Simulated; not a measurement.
# Abstraction of Br: AlBr3 + GeH(CH3)2 → AlBr2 + GeH(CH3)2Br

Species: AlBr3 (aluminum bromide) `[Br][Al]([Br])[Br]`, singlet; GeH(CH3)2, doublet; AlBr2 `[Br][Al][Br]`, doublet; GeH(CH3)2Br, singlet. A radical takes Br: the energy is the difference in strength between the Al–Br bond broken and the Ge–Br bond made.

Shapes, held fixed at every level: PBE0-D4/def2-TZVP. Programs: an electronic-structure code. Electronic energies: no zero-point or thermal term.

```tsv
level	kind	ΔE (kJ/mol)	less CCSD(T)/def2-TZVPP	core time (sum over the molecules)
MP2/def2-TZVPP	perturbation theory	+32.5	-0.8	–
r2SCAN-D4/def2-TZVPP	meta-GGA	+31.0	-2.3	73 s
B3LYP-D4/def2-TZVPP	global hybrid	+29.2	-4.1	73 s
PBE0-D4/def2-TZVPP	global hybrid	+26.5	-6.8	52 s
wB97X-V/def2-TZVPP	range-separated hybrid	+32.6	-0.7	2.1 min
B2PLYP/def2-TZVPP	double hybrid	+32.1	-1.2	79 s
CCSD(T)/def2-TZVPP	coupled cluster or CI	+33.3	0.0	21 min
```

The highest level, CCSD(T)/def2-TZVPP, gives ΔE = +33.3 kJ/mol; the levels span +26.5 to +33.3. The column of differences is taken from that level and isn't an error. No measured value is set beside it here. Open shells run unrestricted. Relativity is left out for Br, Ge. Outer-core shells of Br, Ge are correlated, in sets that cover them unevenly. Core time is wall time times threads, on shared x86 and Arm servers, and rough.

Cost: 27 timed runs behind this (inputs of 3 to 11 atoms) needed 3.6 s to 4.5 min of wall time each (median 9 s), on 2 to 4 threads of AMD EPYC 7R13 or Arm Neoverse V1 (where recorded), plus one NVIDIA H100 GPU for one of the runs. Some hosts and some GPUs were shared, and the program was a development build.
